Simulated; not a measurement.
## Energy profile

The step: C₃H₉B ([CH3][B]([CH3])[CH3]) + SiH₄ → C₂H₇B ([CH3][BH][CH3]) + CH₆Si ([CH3][SiH3]); bonds formed: B1–H6, C2–Si5; bonds broken: B1–C2, Si5–H6 (atoms numbered as in the saddle structure below).

```xyz
18
angstrom
B -0.4329 -0.2035 0.0563
C 0.9366 0.4912 -0.8681
C -1.6808 0.7626 -0.1954
C -0.5268 -1.7415 -0.3677
Si 1.3175 0.5246 1.2065
H -0.2455 -0.2024 1.2944
H 0.6923 1.5643 2.0657
H 2.6196 1.1529 0.8097
H 1.7437 -0.7146 1.9086
H 1.8691 -0.0540 -1.0352
H 0.3063 0.2593 -1.7287
H 1.1214 1.5671 -0.9243
H -1.9552 0.7869 -1.2563
H -2.5584 0.4048 0.3511
H -1.5093 1.7976 0.1173
H 0.3853 -2.3126 -0.1663
H -0.7431 -1.8449 -1.4373
H -1.3399 -2.2380 0.1699
```

Electronic energies by CCSD(T) at an estimated basis limit (MP2 extrapolated from triple and quadruple zeta, plus CCSD(T) − MP2 in triple zeta), on PBE0-D4/def2-TZVP structures; C3H13BSi, closed shell; no counterpoise correction. Computed with an electronic-structure code (basis: def2-TZVPP and def2-QZVPP); correlated methods freeze the cores. Extrapolation: Hartree–Fock as exp(−7.88 √X), correlation as X^−2.97.

**Question.** Give the profile in kcal/mol, counted from the separated reactants. (To be estimated.)

**Answer.** Computed:
| point | kcal/mol |
| --- | --- |
| separated: C3H9B (linked as [CH3][B]([CH3])[CH3]; B1, C2, C3, C4, H10, H11, H12, H13, H14, H15, H16, H17, H18; singlet) + SiH4 (Si5, H6, H7, H8, H9; singlet) | 0.00 |
| start structure | -1.64 |
| saddle | 22.83 |
| end structure | -0.63 |
| separated: C2H7B (linked as [CH3][BH][CH3]; B1, C3, C4, H6, H13, H14, H15, H16, H17, H18; singlet) + CH6Si (linked as [CH3][SiH3]; C2, Si5, H7, H8, H9, H10, H11, H12; singlet) | 1.64 |

No T1 diagnostic of these runs exceeds 0.012. The start structure is not quite a true minimum (one mode of 86i cm⁻¹).

Ligand swaps between two centres remove the fluorinated layer in thermal atomic layer etching, and scramble precursors in the gas phase.

For scale, one of the runs: CCSD(T)/def2-TZVPP, 348 basis functions, launched by `dft run in.yaml --threads 4 --pin off --events-out ev --progress --plain --max-ram 66560MiB --backend cuda --devices 0, --max-vram 37GiB`. Time: 16 s of wall clock on 4 CPU threads of an AMD EPYC 7R13 and a share of one NVIDIA H100; the host was shared. Peak host memory: 0.83 GiB.
